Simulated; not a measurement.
Geometry optimisation, RKS LDA/STO-3G.

Input file:

```yaml
crystal:
  periodic: [false, false, false]
  atoms:
    - { symbol: C, position_ang: [-0.5639, -1.5489, 1.9281] }
    - { symbol: B, position_ang: [-0.3477, -0.451, 0.7589] }
    - { symbol: Al, position_ang: [0.9859, -0.8762, -0.7442] }
    - { symbol: Si, position_ang: [1.48, 0.7114, -2.4436] }
    - { symbol: Si, position_ang: [-1.2784, 1.247, 0.6948] }
    - { symbol: F, position_ang: [-2.3386, 1.3858, 2.0191] }
    - { symbol: F, position_ang: [-0.1312, 2.5126, 0.7881] }
    - { symbol: H, position_ang: [-0.9447, -2.4335, 1.4657] }
    - { symbol: H, position_ang: [0.3372, -1.6836, 2.5045] }
    - { symbol: H, position_ang: [-1.3667, -1.1151, 2.6524] }
    - { symbol: H, position_ang: [1.7937, -2.2675, -0.7015] }
    - { symbol: H, position_ang: [0.1655, 0.9671, -3.1363] }
    - { symbol: H, position_ang: [1.8444, 1.9785, -1.8565] }
    - { symbol: H, position_ang: [2.3833, 0.1877, -3.3609] }
    - { symbol: H, position_ang: [-2.0405, 1.3352, -0.5392] }
basis:
  gaussian: { orbitals: STO-3G }
hamiltonian:
  xc: lda
relax:
  f_tol: 0.015
  max_steps: 40
```

Launched with:

```bash
$ dft run input.yaml --threads 1 --pin off --max-ram 2048MiB --backend cpu --events-out ev --progress --plain --runs-dir out
```

Task: Where does it end, and by what steps?

Result: The run ended unconverged. Limits of this set-up: minimal basis. After 39 steps the energy has fallen by 1.089 eV; H11 moved furthest, 2.57 Å.

```csv
step,energy less start (eV),largest force component (eV/Å),accepted
0,0.0000,4.524,yes
2,-0.7419,0.452,yes
4,-0.7743,0.194,yes
6,-0.8202,0.375,yes
8,-0.8913,0.430,yes
10,-0.9680,0.218,yes
12,-1.0153,0.189,yes
14,-1.0439,0.246,yes
16,-1.0601,0.220,yes
18,-1.0659,0.248,yes
20,-1.0702,0.063,yes
22,-1.0736,0.091,yes
24,-1.0740,0.388,no
26,-1.0788,0.149,yes
28,-1.0817,0.112,yes
30,-1.0831,0.272,no
32,-1.0850,0.033,yes
34,-1.0861,0.187,no
36,-1.0882,0.077,yes
38,-1.0890,0.076,yes
39,-1.0893,0.048,yes
```

```xyz
15
Properties=species:S:1:pos:R:3
C -0.049 -1.106 1.843
B -0.489 -0.370 0.534
Al 0.318 -0.712 -1.258
Si 2.070 0.527 -2.054
Si -1.978 0.906 0.776
F -2.165 1.365 2.348
F -1.757 2.317 -0.049
H -0.710 -1.997 1.915
H 0.983 -1.495 1.857
H -0.225 -0.533 2.770
H -0.259 -1.775 -2.170
H 1.659 1.417 -3.126
H 2.715 1.373 -1.066
H 3.125 -0.298 -2.616
H -3.259 0.329 0.325
```

Time of the run: 7 min on 1 CPU thread of a shared host.
